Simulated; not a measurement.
Values are calculated unless marked as measured or tabulated.
Ionisation of the americium ion Am+, [Rn] 5f7 7s1, to [Rn] 5f7 as the strength of local exchange is varied. Code: a radial shooting solver on a logarithmic mesh with Libxc functionals. Model: scalar-relativistic Kohn-Sham, Slater X-alpha exchange (alpha = 2/3 is LDA exchange), no correlation, spin-unpolarised, spherical densities, finite nucleus; Fermi nuclear charge, rms radius 5.9048 fm.

alpha	E(Am+) (hartree)	exchange (hartree)	IE (eV)	-e of the level emptied (eV)	<r> of it (bohr)
0.643	-30323.8878	-457.9754	11.088	8.289 (7s)	3.774
0.667	-30341.1332	-475.3525	11.210	8.409 (7s)	3.755
0.684	-30353.3548	-487.6734	11.297	8.495 (7s)	3.742
0.705	-30368.4593	-502.9073	11.405	8.603 (7s)	3.725
0.754	-30403.7337	-538.5128	11.661	8.859 (7s)	3.686
0.765	-30411.6583	-546.5173	11.719	8.917 (7s)	3.677
0.931	-30531.5089	-667.8242	12.623	9.829 (7s)	3.550
0.955	-30548.8771	-685.4417	12.758	9.966 (7s)	3.532

NIST Atomic Spectra Database: 11.7 +/- 0.4 eV (semi-empirical). The Delta-SCF value meets it near alpha = 0.76. Spin polarisation and multiplet splitting are left out, so open shells lie too high by an amount that depends on their filling. Spin-orbit splitting is averaged out at the scalar-relativistic level.

Beside tabulated values, note that spin-unpolarised runs miss the spin-polarisation part of the exchange energy of open shells, and scalar-relativistic runs lack spin-orbit coupling.

Time and hardware: 16 timed runs behind this took 0.34 to 0.38 s of wall time each (median 0.35 s), on one thread (processor not recorded).
